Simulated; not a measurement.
Values are calculated unless marked as measured or tabulated.
All-electron atom: Br XIII in [Ne] 3s2 3p(1/2: 2, 3/2: 3) 3d(3/2: 4, 5/2: 2) (not the ground configuration).

Code: a radial shooting solver on a logarithmic mesh with Libxc functionals. Model: Dirac Kohn-Sham, relativistic LDA (MacDonald-Vosko exchange, VWN5 correlation), spin-unpolarised, spherical densities, finite nucleus; Fermi nuclear charge, rms radius 4.1629 fm.

Energy parts (eV):
| part | energy |
|---|---|
| total | -68959.055 |
| kinetic | 70613.795 |
| electron-nucleus | -158999.743 |
| Hartree | 21470.771 |
| exchange-correlation | -2043.878 |

Orbitals (lengths in bohr, moments of r in powers of bohr; r(90%) holds 90 % of the orbital's charge):
[
 {"orbital": "1s1/2", "occ.": "2", "eigenvalue (eV)": "-13587.21", "<r^4>": "0.00001580", "<r^2>": "0.002477", "r(90%)": "0.0767", "<1/r>": "35.54"},
 {"orbital": "2s1/2", "occ.": "2", "eigenvalue (eV)": "-2062.268", "<r^4>": "0.003093", "<r^2>": "0.04234", "r(90%)": "0.293", "<1/r>": "7.949"},
 {"orbital": "2p1/2", "occ.": "2", "eigenvalue (eV)": "-1894.877", "<r^4>": "0.002115", "<r^2>": "0.03244", "r(90%)": "0.266", "<1/r>": "7.923"},
 {"orbital": "2p3/2", "occ.": "4", "eigenvalue (eV)": "-1847.529", "<r^4>": "0.002285", "<r^2>": "0.03387", "r(90%)": "0.271", "<1/r>": "7.664"},
 {"orbital": "3s1/2", "occ.": "2", "eigenvalue (eV)": "-535.7244", "<r^4>": "0.1479", "<r^2>": "0.3116", "r(90%)": "0.769", "<1/r>": "2.768"},
 {"orbital": "3p1/2", "occ.": "2", "eigenvalue (eV)": "-476.7204", "<r^4>": "0.1527", "<r^2>": "0.3095", "r(90%)": "0.777", "<1/r>": "2.682"},
 {"orbital": "3p3/2", "occ.": "3", "eigenvalue (eV)": "-468.6699", "<r^4>": "0.1618", "<r^2>": "0.3189", "r(90%)": "0.788", "<1/r>": "2.623"},
 {"orbital": "3d3/2", "occ.": "4", "eigenvalue (eV)": "-367.3604", "<r^4>": "0.1566", "<r^2>": "0.2927", "r(90%)": "0.784", "<1/r>": "2.455"},
 {"orbital": "3d5/2", "occ.": "2", "eigenvalue (eV)": "-365.8865", "<r^4>": "0.1592", "<r^2>": "0.2954", "r(90%)": "0.788", "<1/r>": "2.440"}
]

The highest occupied level is 3d5/2 at -365.89 eV. Summed over all electrons, <r^2> = 4.251 bohr^2, which gives a Langevin (diamagnetic) susceptibility term of -3.37 x 10^-6 cm^3/mol. The density falls to 0.001 e/bohr^3 at r = 1.55 bohr.

Run time: the calculation behind this took 0.07 s of wall time on one thread (processor not recorded).
